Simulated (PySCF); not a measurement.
Ga2(mu-NMe2)2(H)4 (C4H16Ga2N2), SMILES [GaH2][N](C)C.C[N](C)[GaH2] (of the two monomers; the molecule is their bridged dimer), neutral, multiplicity 1.

Geometry optimised at B3LYP-D3(BJ)/def2-SVP. The isomer is the one that the SMILES or the coordinates give; other isomers of the formula were not compared.

Computed with PySCF with ωB97X/def2-SVP.

Symmetry labels are those of the subgroup C2v that the program uses (full group C2v).

### Question
List the valence orbital energies around the gap with their symmetry. (Estimate from the structure and the level; the computed values follow.)

### Answer

```
orbital  symmetry  energy (eV)
-------  --------  -----------
HOMO−7         A1       -13.09
HOMO−6         B2       -12.94
HOMO−5         A1       -11.96
HOMO−4         B2       -11.09
HOMO−3         A1       -10.47
HOMO−2         B1       -10.40
HOMO−1         A2        -9.91
HOMO           B1        -9.48
LUMO           B2         2.02
LUMO+1         A1         2.92
LUMO+2         A2         3.30
LUMO+3         A1         3.73
```
